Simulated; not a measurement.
Reactions of `C#C[SiH2][AlH2]`.

Program: an electronic-structure code. Geometries: PBE0-D4/def2-TZVP. ΔE: electronic, gas phase. CBS: MP2 limit from def2 TZ/QZ plus the TZ coupled-cluster correction, frozen cores. This one scheme is used for every species, atoms too. No spin–orbit coupling; open shells (•) take unrestricted orbitals. Spin–orbit coupling would lower the free atoms: a little for Al, C, Si. Each species was taken in one conformer, which may not be the lowest.

Q: Order these by ΔE at CCSD(T)/CBS, lowest first. (Best estimate.)
A. `C#C[SiH2][AlH2]` + `OC[SiH2][SiH3]` → `[AlH2][O]C[SiH2][SiH3]` + `C#C[SiH3]`
B. `C#C[SiH2][AlH2]` + `NCF` → `FC[NH][AlH2]` + `C#C[SiH3]`
C. `C#C[SiH2][AlH2]` + NH₃ → `C#C[SiH2]N` + `[AlH3]`
D. `C#C[SiH2][AlH2]` + H₂O → `O[SiH2][AlH2]` + `C#C`
E. `C#C[SiH2][AlH2]` + `NCS` → `C#CSCN` + `[AlH2][SiH3]`
F. `C#C[SiH2][AlH2]` + `BO` → `BO[SiH2]C#C` + `[AlH3]`
G. `C#C[SiH2][AlH2]` → Al• + 2 C• + 5 H• + Si•
H. `C#C[SiH2][AlH2]` + H₂S → `[AlH2][SiH2]S` + `C#C`

A: A (-140.2 kJ/mol), B (-92.3 kJ/mol), F (-81.1 kJ/mol), C (-44.5 kJ/mol), D (-34.6 kJ/mol), H (-20.1 kJ/mol), E (+45.1 kJ/mol), G (+3030.8 kJ/mol).

Largest T1 diagnostic: 0.018, for Al•.

Wall times of runs on species here (3 to 14 atoms): PBE0-D4/def2-TZVP relaxation (19 runs), 0.6 s to 2.5 min each; PBE0-D4/def2-TZVP vibrational analysis (17 runs), 0.8 s to 4.1 min each. They ran on 2 to 4 threads of various AMD EPYC, Arm Neoverse and Intel Xeon processors (where recorded). Some hosts were shared, and the program was a development build.
